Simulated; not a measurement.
Values are calculated unless marked as measured or tabulated.
Species: Ce2+. Configuration: [Xe] 4f2 (the NIST ground configuration). Code: a radial shooting solver on a logarithmic mesh with Libxc functionals. Model: scalar-relativistic Kohn-Sham, PBE, spin-polarised, spherical densities, finite nucleus; open shells are filled with parallel spins first (spin-orbit coupling, left out, can overturn this in heavy ions); Fermi nuclear charge, rms radius 4.8771 fm.

Local quantities along the radius. ELF = 1/(1 + alpha^2) is the electron localisation function; alpha = (tau - tau_W)/tau_unif compares the Pauli kinetic energy density with that of the uniform gas (summed over spins); -r V(r) is the screened charge that the Kohn-Sham potential of spin up presents (atomic units). tau is taken from the large components.

r (bohr),ELF,alpha,-r V(r)
0.001511,0.999,0.02454,57.57
0.002,0.999,0.02592,57.41
0.002646,0.999,0.02838,57.21
0.003501,0.999,0.03245,56.94
0.004632,0.998,0.03917,56.58
0.006129,0.997,0.05058,56.11
0.008109,0.995,0.07109,55.50
0.01073,0.988,0.1110,54.72
0.0142,0.963,0.1963,53.73
0.01878,0.866,0.3930,52.49
0.02485,0.596,0.8241,50.95
0.03289,0.345,1.379,49.05
0.04351,0.381,1.275,46.79
0.05757,0.629,0.7685,44.15
0.07617,0.748,0.5804,41.04
0.1008,0.594,0.8270,37.48
0.1334,0.336,1.406,33.52
0.1764,0.509,0.9823,29.38
0.2335,0.750,0.5778,25.14
0.3089,0.592,0.8307,20.94
0.4087,0.200,2.003,16.86
0.5408,0.612,0.7957,13.27
0.7155,0.735,0.6009,9.958
0.9467,0.409,1.201,7.264
1.253,0.327,1.435,5.344
1.657,0.692,0.6669,4.098
2.193,0.693,0.6652,3.246
2.902,0.297,1.540,2.706
3.839,0.019,7.199,2.494
5.08,0.000,58.23,2.285

On this mesh the ELF has minima near r = 0.038, 0.13, 0.41, 1.1 bohr, which separate the shells, and maxima near 0.076 (0.75), 0.23 (0.75), 0.62 (0.74), 1.9 (0.74).

Self-consistent cycle (total energy in hartree, residual of the potential): 1: -8856.536775, 7e+00; 2: -8858.862536, 3e+00; 3: -8859.463846, 5e-01; 4: -8859.462278, 3e-01; 5: -8859.477509, 5e-02; 6: -8859.479874, 2e-03; 7: -8859.479865, 7e-04; 8: -8859.479861, 7e-05; 9: -8859.479860, 2e-05; 10: -8859.479860, 1e-05; 11: -8859.479860, 3e-06; 12: -8859.479860, 9e-07; 13: -8859.479860, 2e-08; 14: -8859.479860, 1e-08; 15: -8859.479860, 3e-10.

The calculation behind this took 0.32 s (wall time) on one thread (processor not recorded).
